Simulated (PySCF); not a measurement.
## Orbital energies, ionisation energy and electron affinity

CH6GeOSi.
Geometry (PBE0-D3(BJ)/def2-SVP, Å), atoms numbered from 1 in this order:
```
atom  x, y, z in Å
O1     1.379   -1.763   -0.184
C2     1.749   -0.616   -0.219
Si3    0.488    0.849   -0.064
Ge4   -1.633   -0.194    0.202
H5     2.844   -0.387   -0.345
H6     0.590    1.691   -1.298
H7     0.885    1.700    1.102
H8    -1.931   -1.072   -1.024
H9    -1.619   -1.066    1.468
H10   -2.745    0.863    0.338
```

Level: PBE0/def2-SVPD (PySCF). Frontier orbitals with their largest atomic shares (Löwdin; up to four atoms above 4 %):

```
orbital  ε (eV)                             main atoms
 HOMO−3   -9.64    Ge4 43 %, H10 33 %, H9 10 %, H8 9 %
 HOMO−2   -9.54   Ge4 34 %, H8 20 %, H9 19 %, Si3 12 %
 HOMO−1   -8.55     Ge4 33 %, Si3 32 %, H7 6 %, H6 6 %
   HOMO   -7.23                                      ?
   LUMO   -1.76     C2 41 %, O1 35 %, Si3 12 %, H5 6 %
 LUMO+1   -0.16     Si3 29 %, Ge4 26 %, H6 9 %, H7 9 %
 LUMO+2    0.16  Si3 26 %, Ge4 25 %, C2 13 %, H10 12 %
```

Q: What vertical ionisation energy does ΔSCF give, and how far is −ε(HOMO) from it?

A: ΔSCF: 9.37 eV (904 kJ/mol; threshold wavelength 132 nm); ⟨S²⟩ of the doublet left behind is 0.758, against 0.75 for a pure doublet. −ε(HOMO) is 7.23 eV, 2.14 eV below it. In exact Kohn–Sham theory the two would be equal; PBE0 (global hybrid, 25 % exact exchange) falls short of its own ΔSCF value by 23 %. Holes in the HOMO−1 and HOMO−2 were tried too where these lie within 1.2 eV of the HOMO; the lowest converged state counts.

Q: On which atoms does the HOMO lie?

A: O1 (carbonyl oxygen) 49 %, C2 (carbonyl carbon) 22 %, Si3 (SiH2 silicon) 13 %, H5 (formyl hydrogen) 10 %. The HOMO−1 lies 1.32 eV lower.

Q: And the vertical electron affinity, the fundamental gap, Mulliken's electronegativity and the hardness (with the factor ½)?

A: EA = -0.21 eV by ΔSCF (−ε(LUMO) = 1.76 eV); a negative value means that the added electron isn't bound at this geometry and level, and the number then depends on the basis. IE − EA = 9.58 eV against an orbital gap of 5.47 eV; (IE + EA)/2 = 4.58 eV; (IE − EA)/2 = 4.79 eV.

Q: What kinetic energy would electrons from this vertical process carry with Lyman-α light (10.199 eV)?

A: 10.20 − 9.37 = 0.83 eV.

Q: With α = 78.9 au, estimate the like-pair dispersion coefficient by London's formula C6 = (3/4)α²I.

A: I = 0.3445 Eh, so C6 ≈ 1610 au, a rough estimate.

Q: How many of the 10 lowest singlet excitations (vertical TDDFT, same level) lie below the ionisation energy?

A: All 10; they run from 3.26 to 7.39 eV.

Isolated species at its PBE0-D3(BJ)/def2-SVP geometry (one conformer only). The calculation is non-relativistic, for germanium too.

The TDDFT PBE0/def2-SVPD run behind this (10 atoms in its input) took 37 s (wall time) on one thread (processor not recorded).
